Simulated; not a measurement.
The berkelium ion Bk+, configuration [Rn] 5f8.5 6d0.5 7s1 (fractional occupations, a model configuration). All-electron calculation, scalar-relativistic Kohn-Sham, BLYP, spin-polarised, spherical densities, point nucleus; open shells are filled with parallel spins first (spin-orbit coupling, left out, can overturn this in heavy ions). Program: a radial shooting solver on a logarithmic mesh with Libxc functionals.

Unscreened Slater integrals over Kohn-Sham orbitals (cm^-1). They are taken over the spin-up orbitals.

integral,value
"F0(6d,6d)",69309
"F2(6d,6d)",35635
"F4(6d,6d)",23262
"F0(6d,7s)",61170
"G2(6d,7s)",25381
"F0(6d,5f)",87933
"F2(6d,5f)",26036
"F4(6d,5f)",13346
"G1(6d,5f)",14846
"G3(6d,5f)",10813
"G5(6d,5f)",8051.4
"F0(6d,6p)",84140
"F2(6d,6p)",36748
"G1(6d,6p)",38154
"G3(6d,6p)",23651
"F0(7s,7s)",56509
"F0(7s,5f)",71226
"G3(7s,5f)",4227.7
"F0(7s,6p)",68993
"G1(7s,6p)",7267.7
"F0(5f,5f)",167990
"F2(5f,5f)",82437
"F4(5f,5f)",53514
"F6(5f,5f)",39182
"F0(5f,6p)",134130
"F2(5f,6p)",59111
"G2(5f,6p)",39442
"G4(5f,6p)",28893
"F0(6p,6p)",119090
"F2(6p,6p)",64842

Derived for the open shells (J is the average intra-shell exchange parameter used in DFT+U). 5f: F4/F2 = 0.649, F6/F2 = 0.475, J = (286 F2 + 195 F4 + 250 F6)/6435 = 6808 cm^-1. 6d: Racah B = F2/49 - 5 F4/441 = 463.5 cm^-1, C = 35 F4/441 = 1846 cm^-1, C/B = 3.98, F4/F2 = 0.653, J = (F2 + F4)/14 = 4207 cm^-1.

Cost: the calculation behind this took 0.56 s on one thread (processor not recorded).
